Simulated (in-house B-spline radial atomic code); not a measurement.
PBE0 excitations of Og6+

Method: PBE0. Computed with a B-spline radial code for spherical atoms: linear response of the closed shell [Rn] 5f14 6d10 7s2 with the functional's adiabatic kernel; scalar-relativistic (spin-free one-electron X2C), finite nucleus, no spin-orbit coupling, no double excitations, S, P, D and F terms only; shells from n = 5 respond. Only terms of natural parity with L up to 3 were computed.

The configuration is carried over from the isoelectronic series.

Spin-orbit coupling is strong here, so these LS terms don't match observed levels.

Command:
```bash
python run_td.py task.json out
```
Settings (radii: box in bohr, nucleus in fm):
```
Z                        118
electrons                112
configuration            [Rn] 5f14 6d10 7s2
hamiltonian              x2c
method                   pbe0
box_radius               14.35
rms_radius               6.13519
intervals                69
```

Run time, properties included: 4.4 s on 1 thread of Intel(R) Xeon(R) Platinum 8488C (Sapphire Rapids), with other jobs on the host.

The lowest states, in the order of their Tamm-Dancoff energies; the method's threshold (minus the highest occupied level) is 89.01 eV. Labels give the largest channel, * marks a mixed state, and oscillator strengths are full-response dipole values. Semilocal kernels can invert the small singlet-triplet splittings of Rydberg terms. Energies in eV:

```json
{"state": "7s → 7p 3P", "full response": "?", "Tamm-Dancoff": "?", "oscillator strength": "-"}
{"state": "7s → 7p 1P", "full response": "27.581", "Tamm-Dancoff": "27.854", "oscillator strength": "1.56"}
{"state": "6d → 7p 3P", "full response": "36.87", "Tamm-Dancoff": "36.91", "oscillator strength": "-"}
{"state": "6d → 7p 3F", "full response": "37.02", "Tamm-Dancoff": "37.08", "oscillator strength": "-"}
{"state": "6d → 7p 1F", "full response": "37.82", "Tamm-Dancoff": "37.83", "oscillator strength": "-"}
{"state": "6d → 7p 1P", "full response": "?", "Tamm-Dancoff": "?", "oscillator strength": "?"}
{"state": "7s → 6f 3F", "full response": "42.35", "Tamm-Dancoff": "42.39", "oscillator strength": "-"}
{"state": "7s → 6f 1F", "full response": "43.64", "Tamm-Dancoff": "43.67", "oscillator strength": "-"}
{"state": "7s → 8s 3S", "full response": "45.97", "Tamm-Dancoff": "45.97", "oscillator strength": "-"}
{"state": "7s → 7d 3D", "full response": "46.47", "Tamm-Dancoff": "46.48", "oscillator strength": "-"}
```

**Question.** Where does 7s → 7p 3P lie?

**Answer.** At 24.866 eV in full response, 24.936 eV in Tamm-Dancoff.

**Question.** Where does 6d → 7p 1P lie?

**Answer.** At 39.02 eV in full response, 39.16 eV in Tamm-Dancoff, oscillator strength 1.62.

**Question.** How large is the singlet-triplet splitting of 7s → 7p (P terms) in Tamm-Dancoff?

**Answer.** 2.92 eV, from the unrounded values.

**Question.** What polarisabilities and dispersion coefficient does the method give?

**Answer.** Dipole 4.802 bohr³, quadrupole 7.983 bohr⁵, C6 31.97 hartree·bohr⁶ for two such species.
